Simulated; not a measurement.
The numbers below are computed, except where a source is named.
Problem. All-electron atom: Ra3+ in [Hg] 6p5. Level of theory: Dirac Kohn-Sham, PBEsol, spin-unpolarised, spherical densities, finite nucleus; open shells fill j = l - 1/2 first; Fermi nuclear charge, rms radius 5.7211 fm (a radial shooting solver on a logarithmic mesh with Libxc functionals). Some entries of the table are withheld. Estimate them.

orbital  occ.  eigenvalue (hartree)  r(max) (bohr)
1s1/2       2             -3817.911       0.008787
2s1/2       2             -701.7367        0.05192
2p1/2       2             -676.2743        0.03743
2p3/2       4             -563.3306        0.04586
3s1/2       2             -174.7037         0.1463
3p1/2       2             -163.0200            (1)
3p3/2       4             -137.3140            (2)
3d3/2       4             -118.2930         0.1177
3d5/2       6             -112.9597         0.1222
4s1/2       2             -43.50778         0.3266
4p1/2       2             -38.29761         0.3229
4p3/2       4             -31.74972         0.3562
4d3/2       4             -23.30628         0.3450
4d5/2       6             -22.08955         0.3548
4f5/2       6                   (3)         0.3058
4f7/2       8                   (4)         0.3101
5s1/2       2              -9.74841            (5)
5p1/2       2              -7.80542         0.7139
5p3/2       4              -6.36426         0.7867
5d3/2       4              -3.53540         0.8676
5d5/2       6              -3.33029         0.8928
6s1/2       2                   (6)          1.512
6p1/2       2              -1.59845          1.667
6p3/2       3              -1.36853          1.857

Solution. 
(1) 3p1/2 r(max) (bohr): 0.1357
(2) 3p3/2 r(max) (bohr): 0.1525
(3) 4f5/2 eigenvalue (hartree): -11.03354
(4) 4f7/2 eigenvalue (hartree): -10.73098
(5) 5s1/2 r(max) (bohr): 0.6898
(6) 6s1/2 eigenvalue (hartree): -2.13073

Cost: the calculation behind this needed 0.29 s of wall time on one thread (processor not recorded).
